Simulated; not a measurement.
**Which isomer of CH5BO3 gives these data?**

These gas-phase data were calculated for one isomer of CH5BO3 at PBE0-D4/def2-SVP (harmonic, unscaled wavenumbers; equilibrium rotational constants with average atomic masses):

```
rotational constants            : 9.307, 4.076, 2.887 GHz
all wavenumbers above 1500 cm⁻¹ : 3953, 3932, 3149, 3081, 3006, 1522, 1507
```

Candidates:

(1) `COB(O)O`, a singlet
(2) `OBOCO`, a singlet

Q: Which candidate do the data belong to?

A: Candidate (1). No mode falls between 2350 and 2900 cm⁻¹, where the B–H stretch of (2) would stand.

The same quantities for all candidates:

|  | rotational constants (GHz) | wavenumbers above 1500 cm⁻¹ | E above the lowest, PBE0-D4/def2-SVP (kcal/mol) |
| --- | --- | --- | --- |
| (1) | 9.307, 4.076, 2.887 | 3953, 3932, 3149, 3081, 3006, 1522, 1507 | 0.0 |
| (2) | 8.806, 4.585, 3.25 | 3859, 3756, 3118, 3058, 2652, 1517 | 36.2 |

Harmonic stretches to hydrogen usually lie a few per cent above observed fundamentals. Each candidate is one conformer. Programs: an electronic-structure code.

Timing: 4 timed runs behind this (inputs of 10 atoms) took 9.6 to 68 s of wall time each, on 2 threads of Arm Neoverse V2. Launch command: `dft run input.yaml --threads 2 --pin off --max-ram 5220MiB --events-out events.jsonl --progress --plain --runs-dir runs`. The hosts were shared, so the times are rough. The program was a development build.
